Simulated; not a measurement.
Someone meant to run HF/def2-SVP on CH3O (SMILES C[O]), doublet, at a GFN2-xTB geometry.

The input:
Input:
```yaml
crystal:
  periodic: [false, false, false]
  atoms:
    - {symbol: C, position_ang: [0.00737565, -0.54258092, -0.03551608]}
    - {symbol: O, position_ang: [-0.02399647, 0.76721111, 0.02617374]}
    - {symbol: H, position_ang: [1.05649778, -0.91275134, 0.04462160]}
    - {symbol: H, position_ang: [-0.43522191, -0.98812215, 0.88627883]}
    - {symbol: H, position_ang: [-0.47355799, -0.98132992, -0.92719387]}
basis:
  gaussian:
    orbitals: def2-SVP
hamiltonian:
  xc: hf
magnetization: {spin_polarized: true, initial_magnetization: 1}
total_charge: 0.5
```

The log (banner, timings and long lists left out):

```
Error: invalid value for `total_charge`: a molecule in open space takes a whole number
```

Task: Diagnose this run.

Result: The charge isn't a whole number. The program stops before any SCF cycle: `Error: invalid value for 'total_charge': a molecule in open space takes a whole number`. Mend: a whole number.
```diff
 magnetization: {spin_polarized: true, initial_magnetization: 1}
-total_charge: 0.5
```
The mended run converges to -114.32824 Eh.
